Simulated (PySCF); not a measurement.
J couplings in 2,6-Lutidine

Geometry:
```tsv
atom	x (Å)	y (Å)	z (Å)
C1	-2.316	-1.147	0.346
C2	-1.127	-0.267	0.112
C3	-1.274	1.094	-0.141
C4	-0.138	1.856	-0.350
C5	1.101	1.240	-0.299
C6	1.155	-0.127	-0.039
C7	2.463	-0.853	0.030
N8	0.062	-0.850	0.159
H9	-2.976	-1.130	-0.521
H10	-2.882	-0.798	1.208
H11	-1.984	-2.166	0.523
H12	-2.257	1.539	-0.172
H13	-0.216	2.915	-0.550
H14	2.010	1.801	-0.455
H15	2.285	-1.903	0.241
H16	2.996	-0.762	-0.916
H17	3.090	-0.430	0.813
```

Indirect spin–spin couplings were computed at B3LYP/pcJ-1 (spin–dipole term only in couplings to heteroatoms) (PySCF 2.14.0 with density-fitted response routines) on a GFN2-xTB structure, for the isolated molecule, without vibrational or relativistic corrections. Couplings are averaged over pairs made equivalent by symmetry, fast rotation or ring inversion, so a value needn't be that of the named pair in this geometry, while other rotamers aren't included; one pair stands for each set, and the list holds a selection of those of at least 0.8 Hz over up to four bonds.

Isotopes: $^{13}$C, $^{1}$H, $^{15}$N.

| pair | bonds | J (Hz) |
| --- | --- | --- |
| C1, C2 | 1 | 53.1 |
| C1, H9 | 1 | 132.8 |
| C2, C3 | 1 | 60.8 |
| C2, N8 | 1 | -2.3 |
| C3, C4 | 1 | ? |
| C3, H12 | 1 | 165.6 |
| C4, H13 | 1 | 164.0 |
| C1, C3 | 2 | 7.9 |
| C1, N8 | 2 | ? |
| C2, C6 | 2 | -3.5 |
| C2, H9 | 2 | ? |
| C2, H12 | 2 | 3.1 |
| C3, C5 | 2 | -1.9 |
| C3, H13 | 2 | 1.2 |
| C4, H12 | 2 | ? |
| H9, H10 | 2 | ? |
| C1, C6 | 3 | 6.1 |
| C1, H12 | 3 | ? |
| C2, C5 | 3 | 10.8 |
| C2, H13 | 3 | 7.1 |
| C3, H9 | 3 | 4.2 |
| C4, N8 | 3 | -2.4 |
| N8, H9 | 3 | ? |
| N8, H12 | 3 | -1.0 |
| H12, H13 | 3 | 8.5 |
| C2, H14 | 4 | ? |

Question: Estimate the withheld couplings, with signs.

Answer: 
- $^{1}J$(C3,C4) = 61.1 Hz (bond length 1.384 Å)
- $^{2}J$(C1,N8) = -12.1 Hz (angle at C2 117°)
- $^{2}J$(C2,H9) = -6.2 Hz
- $^{2}J$(C4,H12) = 1.5 Hz (angle at C3 121°)
- $^{2}J$(H9,H10) = -15.2 Hz (mean over equivalent pairs that range from -18.2 to -13.7 Hz in this conformer)
- $^{3}J$(C1,H12) = 2.5 Hz (dihedral angle 0°)
- $^{3}J$(N8,H9) = -2.7 Hz
- $^{4}J$(C2,H14) = -0.8 Hz

Cost: the B3LYP/pcJ-1 indirect spin-spin coupling run behind this (17 atoms in its input) needed 90 s on one thread (processor not recorded).
